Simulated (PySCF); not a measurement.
This doublet is an excited state, 2.52 eV above the relaxed sextet at the level B3LYP-D3(BJ)/def2-TZVP // PBE-D3(BJ)/def2-SVP (PySCF).

```xyz
13

Mn     0.1632    -0.5077     0.0966
C      1.2768     0.2453    -1.5536
N      1.7845    -0.8217    -0.8887
N     -0.0635     0.1156    -1.7173
H      1.8572     1.1628    -1.8058
H      2.7643    -0.7290    -0.5902
H     -0.5370     0.9679    -2.0462
C     -1.3494    -0.0198     1.5107
N     -1.0916    -1.3337     1.2963
N     -0.1964     0.6929     1.5657
H     -2.3692     0.4299     1.5030
H     -1.9138    -1.9156     1.0894
H     -0.3251     1.7136     1.5402
```

Charge 0, multiplicity 2.

Question: Give the Mulliken and meta-Löwdin atomic charges from TPSSh-D3(BJ)/def2-TZVP // PBE-D3(BJ)/def2-SVP in PySCF.

Answer: 
| atom | Mulliken (e) | meta-Löwdin (e) |
|---|---|---|
| Mn1 | 0.54 | 0.83 |
| C2 | 0.02 | 0.06 |
| N3 | -0.39 | -0.51 |
| N4 | -0.43 | -0.51 |
| H5 | 0.10 | 0.10 |
| H6 | 0.22 | 0.23 |
| H7 | 0.21 | 0.22 |
| C8 | 0.02 | 0.06 |
| N9 | -0.39 | -0.51 |
| N10 | -0.43 | -0.51 |
| H11 | 0.10 | 0.10 |
| H12 | 0.22 | 0.23 |
| H13 | 0.21 | 0.22 |
